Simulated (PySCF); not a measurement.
Job file and geometry (Å, from PBE0-D3(BJ)/def2-SVP) of an NMR shielding run on (Me2Al-mu-OMe)2, GIAO PBE0/pcSseg-1 Al:pcSseg-2 NMR shielding, non-relativistic, gas phase (PySCF 2.14.0, density-fitted response routines); density fitting, a coarse starting grid and PySCF grid level 2 are the driver's defaults:

```
$ OMP_NUM_THREADS=2 python probes_run.py task.json out

{"job": {"kind": "nmr", "xc": "PBE0", "basis": {"default": "pcSseg-1", "Al": "pcSseg-2"}}, "charge": 0, "multiplicity": 1}
Al    -0.415464    -0.700030    -1.178855
C     -1.626116     0.302622    -2.350446
C      0.183319    -2.517217    -1.602277
O     -0.909610    -0.511236     0.614855
C     -2.080624    -0.920930     1.273291
Al     0.430588     0.657575     1.191791
C     -0.278685     2.468142     1.445413
C      1.644106    -0.179165     2.483710
O      0.993193     0.365873    -0.566682
C      2.123870     0.853009    -1.242006
H     -2.583695    -0.223638    -2.506881
H     -1.194246     0.459756    -3.354007
H     -1.863267     1.297890    -1.938514
H     -0.665079    -3.215462    -1.706746
H      0.848761    -2.924103    -0.822911
H      0.733471    -2.558589    -2.558287
H     -2.900485    -0.200180     1.114579
H     -1.899730    -1.012199     2.356187
H     -2.404783    -1.906733     0.903023
H     -0.868565     2.553710     2.374528
H      0.523741     3.222231     1.519425
H     -0.935747     2.771342     0.612980
H      1.927353    -1.200912     2.180791
H      1.192197    -0.249391     3.488264
H      2.577371     0.397138     2.607262
H      1.942755     1.865731    -1.639512
H      2.990625     0.892102    -0.562510
H      2.384766     0.189643    -2.081934
```

**Question.** What does the program print?

**Answer.** 
```
coarse grid: 23096 points
cycle   1  E = -873.9757929167  dE =  5.077e-01  |g| = 1.037e+00  |ddm| = 4.400e+00
cycle   2  E = -873.8040673154  dE =  1.717e-01  |g| = 1.400e+00  |ddm| = 1.795e+00
cycle   3  E = -874.1959709217  dE = -3.919e-01  |g| = 1.643e-01  |ddm| = 1.167e+00
cycle   4  E = -874.2009633085  dE = -4.992e-03  |g| = 4.367e-02  |ddm| = 1.374e-01
cycle   5  E = -874.2014076218  dE = -4.443e-04  |g| = 5.254e-03  |ddm| = 3.290e-02
cycle   6  E = -874.2014125778  dE = -4.956e-06  |g| = 1.375e-03  |ddm| = 5.307e-03
final grid: 210144 points
cycle   7  E = -874.2749176864  dE = -3.769e-05  |g| = 1.432e-02  |ddm| = 2.604e-02
cycle   8  E = -874.2748824034  dE =  3.528e-05  |g| = 1.981e-02  |ddm| = 2.064e-02
cycle   9  E = -874.2749595488  dE = -7.715e-05  |g| = 1.890e-03  |ddm| = 1.243e-02
cycle  10  E = -874.2749603014  dE = -7.527e-07  |g| = 2.026e-04  |ddm| = 1.758e-03
cycle  11  E = -874.2749603093  dE = -7.878e-09  |g| = 6.141e-05  |ddm| = 1.902e-04
cycle  12  E = -874.2749603101  dE = -7.801e-10  |g| = 1.311e-05  |ddm| = 6.190e-05
converged SCF energy = -874.2749603101

GIAO shielding tensors (ppm)
atom      isotropic    diamagn.    paramagn.     s11        s22        s33       span
  0 Al     400.378     801.745    -401.368    329.081    356.848    515.204    186.124
  1 C      197.421     254.823     -57.402    193.448    195.319    203.495     10.047
  2 C      198.396     254.562     -56.166    192.992    195.267    206.929     13.937
  3 O      311.781     404.760     -92.979    273.919    306.023    355.401     81.482
  4 C      134.748     241.747    -106.999    105.596    113.786    184.863     79.266
  5 Al     400.254     801.774    -401.520    329.372    356.896    514.495    185.123
  6 C      197.491     254.871     -57.381    193.488    195.297    203.688     10.199
  7 C      198.433     254.578     -56.146    193.086    195.170    207.042     13.957
  8 O      311.441     405.056     -93.615    274.111    304.739    355.473     81.361
  9 C      134.728     241.708    -106.980    105.327    113.908    184.949     79.622
 10 H       31.911      30.940       0.971     27.859     28.902     38.973     11.114
 11 H       31.907      31.013       0.894     27.839     28.940     38.941     11.103
 12 H       32.037      34.060      -2.023     27.122     30.576     38.413     11.292
 13 H       31.889      30.844       1.045     27.722     28.980     38.963     11.241
 14 H       32.113      33.572      -1.459     27.176     30.347     38.817     11.640
 15 H       31.878      30.898       0.981     27.728     29.020     38.887     11.159
 16 H       27.758      30.039      -2.281     23.526     25.114     34.636     11.110
 17 H       27.788      29.944      -2.157     22.984     25.773     34.606     11.621
 18 H       27.780      29.884      -2.103     22.964     25.735     34.641     11.677
 19 H       31.902      30.997       0.906     27.847     28.950     38.909     11.062
 20 H       31.899      30.967       0.932     27.811     28.892     38.994     11.183
 21 H       32.033      34.056      -2.023     27.118     30.561     38.420     11.302
 22 H       32.111      33.599      -1.488     27.185     30.350     38.799     11.614
 23 H       31.879      30.856       1.023     27.715     28.977     38.947     11.232
 24 H       31.872      30.902       0.970     27.711     29.003     38.902     11.191
 25 H       27.755      29.840      -2.086     23.384     25.075     34.805     11.421
 26 H       27.764      30.015      -2.251     22.851     25.907     34.536     11.685
 27 H       27.787      30.067      -2.280     22.908     25.959     34.494     11.586
```

**Question.** Turn these shieldings into chemical shifts. Shifts are taken against calculated references (same method and geometry level): [Al(H2O)6]3+ for 27Al (576.18 ppm); TMS for 13C (184.41 ppm), 1H (31.27 ppm); H2O for 17O (334.56 ppm).

**Answer.** Averaging equivalent atoms: Al 0/5: 175.9; C 4/9: 49.7; C 1/2/6/7: -13.5; O 3/8: 22.9; H 16/17/18/25/26/27: 3.49; H 10/11/12/13/14/15/19/20/21/22/23/24: -0.69 ppm. Experimental scales use liquid or dissolved standards, which lie at an offset from isolated H2O (liquid H2O: subtract about 36 ppm).

Size and cost of the density-fitted run: 312 basis functions; peak memory 2.3 GiB.

Run time: the PBE0/pcSseg-1 Al:pcSseg-2 NMR shielding run behind this (28 atoms in its input) took 57 s of wall time on 2 threads of Intel Xeon 6975P-C. The host was shared with other jobs, which can slow a run.
